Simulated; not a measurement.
Isolated molecules relaxed with PBE0-D4/def2-TZVP; ΔE leaves out vibrations. CCSD(T)/CBS adds triple-zeta CCSD(T) − MP2 to the extrapolated MP2 energy (def2 sets, frozen cores). Functionals use def2-TZVPP. Each species was taken in one conformer, which may not be the lowest.

`O[SiH]([SiH3])S` + `OCF` → `FCO[SiH3]` + `O[SiH2]S`  (cleavage of the Si–Si bond)

(1) Is it downhill or uphill in electronic energy at CCSD(T)/CBS, and by how much? (An estimate is asked.)

(2) What do these levels give: PBE-D4, BLYP-D4, ωB97X-V, ωB97M-V, BHLYP, LC-ωPBE, CCSD/def2-SVP, MP2/def2-TZVPP, CCSD/def2-TZVPP, CCSD(T)/def2-TZVPP, SCS-MP2/def2-QZVPP, MP2/CBS(def2)? (Best estimate.)

Largest T1 diagnostic among the species: 0.012.

## Answers

(1) The program gave: Downhill: ΔE = -20.9 kcal/mol.

(2) Computed: PBE-D4 -14.8, BLYP-D4 -19.3, ωB97X-V -20.5, ωB97M-V -21.7, BHLYP -23.8, LC-ωPBE -19.1, CCSD/def2-SVP -20.7, MP2/def2-TZVPP -22.9, CCSD/def2-TZVPP -21.9, CCSD(T)/def2-TZVPP -21.2, SCS-MP2/def2-QZVPP -23.9, MP2/CBS(def2) -22.6 kcal/mol.

From PBE to PBE0 (25 % exact exchange), in def2-TZVPP and without D4, ΔE moves by −1.7 kcal/mol. In def2-TZVPP, CCSD(T) changes the Hartree–Fock value by +5.7 kcal/mol (the triples alone add +0.8 kcal/mol) and MP2 changes it by +4.0 kcal/mol. Leaving LDA and LC-ωPBE aside and taking each functional with its dispersion term where it has one, the values, not all of them listed here, spread over 7.8 kcal/mol, from BHLYP-D4 to PBE-D4.

Wall-clock times of runs on species here (6 to 10 atoms): BLYP-D4/def2-TZVPP single point (4 runs), 0.75 to 3.3 s each; PBE0-D4/def2-TZVPP single point (4 runs), 0.9 to 4.7 s each; wB97M-V/def2-TZVPP single point (4 runs), 3.1 to 17 s each; PBE0-D4/def2-TZVP vibrational analysis (4 runs), 24 s to 2.3 min each. They ran on 2 threads of various AMD EPYC and Arm Neoverse processors (where recorded). Some hosts were shared, so the times are rough. The program was a development build.
